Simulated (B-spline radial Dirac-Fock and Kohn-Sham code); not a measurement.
# Core and valence levels of Es³⁰⁺

System: the Es³⁰⁺ ion, configuration 1s2 2s2 2p6 3s2 3p6 3d10 4s2 4p6 4d10 4f14 5s2 5p6 5d1; nuclear rms radius 5.8505 fm (A = 252).

Input file task.json (cfg lists n, l and occupation; rrms is the nuclear radius in fm):

```json
{"items": [{
  "Z": 99,
  "q": 30,
  "cfg": [[1, 0, 2], [2, 0, 2], [2, 1, 6], [3, 0, 2], [3, 1, 6], [3, 2, 10], [4, 0, 2], [4, 1, 6], [4, 2, 10], [4, 3, 14], [5, 0, 2], [5, 1, 6], [5, 2, 1]],
  "A": 252,
  "rrms": 5.8505,
  "do": ["binding"]
}]}
```

Command: `python xray_run.py task.json out`

The computed values come from a radial B-spline solver: ΔSCF Dirac-Fock with Breit, self-energy and vacuum polarisation, finite nucleus, configuration average. Electron correlation is not included. Energies are counted from the vacuum level.

All terms are in eV, carry their sign (relaxation lowers the binding energy) and add up to the binding energy; ⟨r⟩ is the mean radius of the orbital in the initial state.

```csv
subshell,−ε (Koopmans),relaxation,Breit,self-energy,vacuum polarisation,binding energy,⟨r⟩ (bohr)
K (1s),140343.1,-96.51,-623.03,-463.36,129.65,139289.8,0.012
L1 (2s),27879.1,-51.79,-80.78,-79.90,21.86,27688.5,0.050
L2 (2p1/2),26960.0,-58.15,-133.51,-10.17,3.38,26761.5,0.040
L3 (2p3/2),21404.5,-50.51,-66.89,-7.46,-0.62,?,0.051
M1 (3s),7925.5,-24.28,-16.82,-18.82,5.19,7870.7,0.131
M2 (3p1/2),7506.1,-26.00,-27.97,-2.91,0.89,7450.2,0.123
M3 (3p3/2),6186.7,-22.04,-13.23,-2.05,-0.20,6149.2,0.143
M4 (3d3/2),5539.1,-25.80,-12.20,1.11,-0.22,5502.0,0.123
M5 (3d5/2),5285.2,-24.54,-8.20,0.48,-0.21,5252.8,0.128
N1 (4s),2756.7,-6.76,-4.37,-5.21,1.45,2741.8,0.282
N2 (4p1/2),2561.3,-7.00,-7.21,-0.71,0.24,2546.6,0.279
N3 (4p3/2),2196.0,-5.35,-3.08,-0.49,-0.07,2187.0,0.315
N4 (4d3/2),1887.8,-5.83,-2.51,0.34,-0.07,1879.7,0.309
N5 (4d5/2),1821.6,-5.36,-1.50,0.18,-0.07,1814.8,0.319
N6 (4f5/2),1419.7,-6.36,-0.56,0.33,-0.06,1413.1,0.300
N7 (4f7/2),1401.4,-6.10,-0.09,0.26,-0.05,1395.4,0.305
O1 (5s),1223.9,-0.87,-1.38,-1.59,0.44,1220.5,0.551
O2 (5p1/2),1133.1,-0.90,-2.14,-0.20,0.07,1130.0,0.561
O3 (5p3/2),1022.1,-0.66,-0.92,-0.14,-0.03,1020.4,0.618
"O4,5 (5d)",884.6,-0.55,-0.51,0.08,-0.02,883.6,0.658
```

**Question.** Which binding energy belongs in the row of L3 (2p3/2)?

**Answer.** 21279.0 eV, the sum of the terms in that row (to rounding).

For the deepest level, K (1s), the Breit terms make up -0.447 % of the binding energy, QED -0.240 % and orbital relaxation -0.069 %.

Spin-orbit splittings: 2p 5482.5 eV, 3p 1301.0 eV, 3d 249.2 eV, 4p 359.6 eV, 4d 64.89 eV, 4f 17.63 eV, 5p 109.6 eV.

Going to the tabulated ground configuration of the next ion removes an electron from O4,5 (5d), computed at 883.6 eV. NIST lists 895 ± 4 eV as the ionisation energy of this species (theoretical), +11.36 eV from the computed value. Where a p, d or f shell is open in either ion the computed value averages over both j values and all terms, while the table refers to the lowest levels; that difference holds spin-orbit splitting (largest in heavy or highly charged ions), term energies where several electrons share open shells, and correlation, and it can reach 10 % or more.
